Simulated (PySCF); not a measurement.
Predicted microwave data (PBE0/pcSseg-1 in PySCF (dipole) on a GFN2-xTB geometry, gas phase) for one isomer of C5H10FNSi2:

- Rotational constants: A = 1177, B = 837.3, C = 817.1 MHz
- Dipole components: |μa| = 0.33 D, |μb| = 2.11 D, |μc| = 0.05 D
- Inertial defect: -414.34 u·Å²
- κ: -0.89

Question: Which candidate fits, each taken in the one conformer that was computed?
A. `[CH3:1][SiH2:2][C@@H:3]([SiH3:4])/[C:5]([C:6]#[N:7])=[CH:8]\[F:9]` with C1–Si2–C3–Si4 -57°, Si2–C3–C5–C6 -73°
B. `[N:1]#[C:2][C:3]1([F:4])[SiH2:5][CH2:6][CH2:7][CH2:8][SiH2:9]1` with C2–C3–Si5–C6 -72°, C3–Si5–C6–C7 -56°, Si5–C6–C7–C8 68°, C6–C7–C8–Si9 -68°
C. `[CH2:1]=[CH:2][C@@H:3]([SiH2:4][C:5]#[N:6])[C@H:7]([F:8])[SiH3:9]` with C1–C2–C3–Si4 103°, C2–C3–Si4–C5 -70°, C2–C3–C7–F8 -91°
D. `[N:1]#[C:2][C@:3]1([F:4])[CH2:5][CH2:6][SiH2:7][CH2:8][SiH2:9]1` with C2–C3–C5–C6 172°, C3–C5–C6–Si7 66°, C5–C6–Si7–C8 -55°, C6–Si7–C8–Si9 47°
E. `[N:1]#[C:2][C@@:3]1([SiH2:4][F:5])[CH2:6][CH2:7][CH2:8][SiH2:9]1` with C2–C3–Si4–F5 -176°, C2–C3–C6–C7 77°, C3–C6–C7–C8 52°, C6–C7–C8–Si9 -38°, C7–C8–Si9–C3 14°
F. `[CH3:1][C@H:2]([SiH3:3])[SiH2:4]/[C:5]([C:6]#[N:7])=[CH:8]\[F:9]` with C1–C2–Si4–C5 -175°, C2–Si4–C5–C6 85°

Answer: A. It is C[SiH2][C@@H]([SiH3])/C(C#N)=C\F, an asymmetric top, point group C1. The candidates at the same level (rigid rotor, commonest isotopes):

```
                            SMILES  A (MHz)  B (MHz)  C (MHz)  μa (D)  μb (D)  μc (D)  Δ (u·Å²)  point group           rotor
       N#C[C@]1(F)CC[SiH2]C[SiH2]1     1968    881.0    740.7    4.21    0.18    0.23   -148.15           C1  asymmetric top
   C[C@H]([SiH3])[SiH2]/C(C#N)=C\F     1379    782.4    638.2    2.07    1.73    1.02   -220.62           C1  asymmetric top
          N#CC1(F)[SiH2]CCC[SiH2]1     1422     1051    914.8    4.29    0.00    1.66   -283.56           Cs  asymmetric top
C=C[C@@H]([SiH2]C#N)[C@H](F)[SiH3]     1565    694.6    610.6    3.48    1.23    0.08   -222.89           C1  asymmetric top
  C[SiH2][C@@H]([SiH3])/C(C#N)=C\F     1177    837.3    817.1    0.33    2.11    0.05   -414.34           C1  asymmetric top
      N#C[C@@]1([SiH2]F)CCC[SiH2]1     1457     1014    814.5    0.46    2.79    0.71   -224.66           C1  asymmetric top
```

`N#C[C@]1(F)CC[SiH2]C[SiH2]1` has A 67 % too high; `C[C@H]([SiH3])[SiH2]/C(C#N)=C\F` has C 22 % too low; `N#C[C@@]1([SiH2]F)CCC[SiH2]1` has A 24 % too high; `C=C[C@@H]([SiH2]C#N)[C@H](F)[SiH3]` has A 33 % too high; `N#CC1(F)[SiH2]CCC[SiH2]1` has B 26 % too high. No structure here is proved a minimum.

Cost: 6 timed runs behind this (PBE0/pcSseg-1 NMR shielding; inputs of 19 atoms) took 28 s to 2.3 min of wall time each (median 77 s), on one thread of various AMD EPYC, Arm Neoverse and Intel Xeon processors. The hosts were shared, so the times are rough.
